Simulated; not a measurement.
Reactions of CH6ClGeN, SMILES `[CH3][GeH]([NH2])[Cl]`.

Computed with an electronic-structure code on PBE0-D4/def2-TZVP structures; ΔE is electronic, products minus reactants. CCSD(T)/CBS is the MP2 limit (def2-TZVPP, def2-QZVPP) plus CCSD(T) − MP2 in def2-TZVPP, frozen cores. This one scheme is used for every species. def2 core potentials past Kr. For Ge, I outer-core shells are correlated without core-valence functions, which leaves a few kJ/mol of doubt a bond. Scalar relativity is left out up to krypton. Each species was taken in one conformer, which may not be the lowest.

Task: Order these by ΔE at CCSD(T)/CBS, lowest first. (An estimate is asked.)
A. `[CH3][GeH]([NH2])[Cl]` + CH₃OH → `C[O][GeH]([NH2])[Cl]` + CH₄
B. `[CH3][GeH]([NH2])[Cl]` → `[Cl][GeH]` + CH₃NH₂
C. `[CH3][GeH]([NH2])[Cl]` + H₂ → `[CH3][GeH2][Cl]` + NH₃
D. `[CH3][GeH]([NH2])[Cl]` + H–F → `[CH3][GeH]([NH2])[F]` + HCl
E. `[CH3][GeH]([NH2])[Cl]` → CH₄ + `[NH2][Ge][Cl]`
F. `[CH3][GeH]([NH2])[Cl]` + `C[NH][Al]([OH])[OH]` → `C[N](C)[Al]([OH])[OH]` + `[NH2][GeH2][Cl]`
G. `[CH3][GeH]([NH2])[Cl]` + H₂ → `[NH2][GeH2][Cl]` + CH₄
H. `[CH3][GeH]([NH2])[Cl]` + HI → `[CH3][GeH]([Cl])[I]` + NH₃

Result: H (-71.6 kJ/mol), A (-42.5 kJ/mol), G (-22.9 kJ/mol), C (+1.1 kJ/mol), D (+12.6 kJ/mol), E (+28.6 kJ/mol), F (+74.5 kJ/mol), B (+217.1 kJ/mol).

Largest T1 diagnostic: 0.013, for `[NH2][Ge][Cl]`.

Wall times of runs on species here (2 to 14 atoms): PBE0-D4/def2-TZVPP single point (18 runs), 0.05 to 6 s each; PBE0-D4/def2-TZVP vibrational analysis (16 runs), 0.15 s to 2.7 min each. They ran on 2 to 4 threads of various AMD EPYC, Arm Neoverse and Intel Xeon processors (where recorded). Some hosts were shared with other jobs. The program was a development build.
